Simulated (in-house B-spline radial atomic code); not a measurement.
## Ionising the seaborgium ion Sg³⁺ with different functionals

Computed with an all-electron radial atomic-structure program (B-spline basis): scalar-relativistic (spin-free X2C) Hamiltonian, Fermi nucleus of rms radius 5.96664 fm, spin-polarised at highest spin, spherical fractional occupations for the functionals, the average over the highest-spin determinants for Hartree-Fock. The ionisation energy is the difference of two self-consistent energies, [Rn] 5f14 6d3 → [Rn] 5f14 6d2, without Breit or QED terms; ε is the level of the shell that loses the electron (its least bound occupied spin orbital). There is no spin-orbit coupling in this Hamiltonian.

Hybrids are left out here: with spherical fractional occupations of an open shell their exact exchange keeps a self-interaction that integer-occupation calculations don't have.

```json
{"method": "Hartree-Fock", "rung": "Hartree-Fock", "ΔSCF (eV)": "34.16", "-ε(6d) (eV)": "34.65"}
{"method": "LDA VWN5", "rung": "LDA", "ΔSCF (eV)": "35.55", "-ε(6d) (eV)": "30.16"}
{"method": "LDA PW92", "rung": "LDA", "ΔSCF (eV)": "35.54", "-ε(6d) (eV)": "30.15"}
{"method": "LDA exchange-only", "rung": "LDA", "ΔSCF (eV)": "34.39", "-ε(6d) (eV)": "29.07"}
{"method": "PBE", "rung": "GGA", "ΔSCF (eV)": "35.27", "-ε(6d) (eV)": "29.91"}
{"method": "PBEsol", "rung": "GGA", "ΔSCF (eV)": "35.33", "-ε(6d) (eV)": "29.97"}
{"method": "BLYP", "rung": "GGA", "ΔSCF (eV)": "35.10", "-ε(6d) (eV)": "29.70"}
{"method": "RPBE", "rung": "GGA", "ΔSCF (eV)": "35.18", "-ε(6d) (eV)": "29.83"}
{"method": "PW91", "rung": "GGA", "ΔSCF (eV)": "35.36", "-ε(6d) (eV)": "30.00"}
{"method": "BP86", "rung": "GGA", "ΔSCF (eV)": "35.37", "-ε(6d) (eV)": "30.01"}
{"method": "AM05", "rung": "GGA", "ΔSCF (eV)": "35.32", "-ε(6d) (eV)": "29.95"}
{"method": "OLYP", "rung": "GGA", "ΔSCF (eV)": "35.20", "-ε(6d) (eV)": "29.83"}
{"method": "TPSS", "rung": "meta-GGA", "ΔSCF (eV)": "35.14", "-ε(6d) (eV)": "29.80"}
{"method": "SCAN", "rung": "meta-GGA", "ΔSCF (eV)": "35.59", "-ε(6d) (eV)": "30.22"}
{"method": "r2SCAN", "rung": "meta-GGA", "ΔSCF (eV)": "35.30", "-ε(6d) (eV)": "30.00"}
{"method": "M06-L", "rung": "meta-GGA", "ΔSCF (eV)": "34.57", "-ε(6d) (eV)": "29.28"}
{"method": "revTPSS", "rung": "meta-GGA", "ΔSCF (eV)": "35.14", "-ε(6d) (eV)": "29.81"}
```

Question: How do they compare with the NIST value?

Answer: NIST lists 35.5 eV ± 0.5 (semi-empirical, ground level to ground level). Errors run from -1.34 to +0.09 eV; LDA PW92 is closest (+0.04 eV), though others lie within the uncertainty of it, and part of that can be cancellation, since the calculations leave out spin-orbit coupling, Breit-QED terms, multiplet and fine-structure energies. Hartree-Fock also lacks correlation.

Cost: 17 timed runs behind this took 0.68 to 1.3 s of wall time each (median 0.76 s), on one thread (processor not recorded).
